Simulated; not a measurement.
The numbers below are computed, except where a source is named.
Rf+, 103 electrons, occupied as [Rn] 5f14 6d2 7s0.5 7p0.5 (fractional occupations, a model configuration).

Level of theory: Dirac Kohn-Sham, PBEsol, spin-unpolarised, spherical densities, finite nucleus; open shells fill j = l - 1/2 first; Fermi nuclear charge, rms radius 5.95 fm (estimated from 0.836 A^(1/3) + 0.57 fm) (a radial shooting solver on a logarithmic mesh with Libxc functionals).

Energy parts (hartree):
| part | energy |
|---|---|
| total | -38703.7325 |
| kinetic | 51334.2228 |
| electron-nucleus | -103565.3393 |
| Hartree | 14123.9474 |
| exchange-correlation | -596.5634 |

Orbitals (lengths in bohr, moments of r in powers of bohr; <r^-3> diverges for s and p1/2):
\begin{tabular}{lrrrr}
orbital & occ. & eigenvalue (hartree) & <r^2> & <r^-3> \\ \hline
1s1/2 & 2 & -5772.588 & 0.0001815 & - \\
2s1/2 & 2 & -1132.725 & 0.002614 & - \\
2p1/2 & 2 & -1099.410 & 0.001736 & - \\
2p3/2 & 4 & -835.2597 & 0.002888 & 55690 \\
3s1/2 & 2 & -296.8810 & 0.01706 & - \\
3p1/2 & 2 & -281.0548 & 0.01507 & - \\
3p3/2 & 4 & -218.2840 & 0.02106 & 14600 \\
3d3/2 & 4 & -193.4171 & 0.01555 & 2631 \\
3d5/2 & 6 & -181.7525 & 0.01710 & 1864 \\
4s1/2 & 2 & -81.04746 & 0.07731 & - \\
4p1/2 & 2 & -73.53576 & 0.07574 & - \\
4p3/2 & 4 & -56.19556 & 0.1008 & 4119 \\
4d3/2 & 4 & -44.38902 & 0.09715 & 715.4 \\
4d5/2 & 6 & -41.38824 & 0.1046 & 490.4 \\
4f5/2 & 6 & -25.82949 & 0.09260 & 129.6 \\
4f7/2 & 8 & -24.97674 & 0.09596 & 119.0 \\
5s1/2 & 2 & -19.38064 & 0.3096 & - \\
5p1/2 & 2 & -16.18396 & 0.3265 & - \\
5p3/2 & 4 & -11.52653 & 0.4350 & 1098 \\
5d3/2 & 4 & -6.85684 & 0.5145 & 166.1 \\
5d5/2 & 6 & -6.17669 & 0.5577 & 111.2 \\
6s1/2 & 2 & -3.07647 & 1.466 & - \\
6p1/2 & 2 & -2.08161 & 1.791 & - \\
6p3/2 & 4 & -1.33178 & 2.671 & 161.0 \\
5f5/2 & 6 & -0.95195 & 1.042 & 17.52 \\
5f7/2 & 8 & -0.84229 & 1.117 & 15.55 \\
7s1/2 & 0.5 & -0.44445 & 10.62 & - \\
6d3/2 & 2 & -0.34768 & 6.858 & 10.00 \\
6d5/2 & 0 & -0.30925 & 7.986 & 6.015 \\
7p1/2 & 0.5 & -0.27692 & 16.32 & - \\
7p3/2 & 0 & -0.21417 & 23.48 & 14.28 \\
\end{tabular}

The highest occupied level is 7p1/2 at -7.535 eV. The configuration is held as typed, so some empty levels lie below it. The density falls to 0.001 e/bohr^3 at r = 4.55 bohr. Summed over all electrons, <r^2> = 71.37 bohr^2, which gives a Langevin (diamagnetic) susceptibility term of -56.5 x 10^-6 cm^3/mol. The electron density at the nucleus is 1.716e+07 e/bohr^3.

Run time: the calculation behind this took 0.35 s of wall time on one thread (processor not recorded).
